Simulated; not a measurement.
Results at the PBE0-D4/def2-TZVP geometry: LUMO energy (ωB97M-V/def2-TZVPP) 2.15 eV; size of the dipole moment (PBE/def2-TZVPP) 2.40 D; LUMO energy (PBE0/def2-TZVPP) 0.64 eV.

Each molecule was computed in one conformer, which needn't be the lowest.

(1) Which molecule gave them?
A. `CB[CH2][SbH][GaH][OH]`
B. `BN(C)[SiH2]S`
C. `FC1([SiH3])C=C1`
D. `OC=C(F)F`

## Answers

(1) D. The others give `FC1([SiH3])C=C1`: 1.50, 2.16, -0.60; `CB[CH2][SbH][GaH][OH]`: 0.67, 0.88, -1.09; `BN(C)[SiH2]S`: 1.53, 1.72, -0.23.

Wall time of a run on species here: PBE0-D4/def2-TZVP vibrational analysis, 83 s. It ran on 2 threads of Arm Neoverse V1. Shared host; development build.
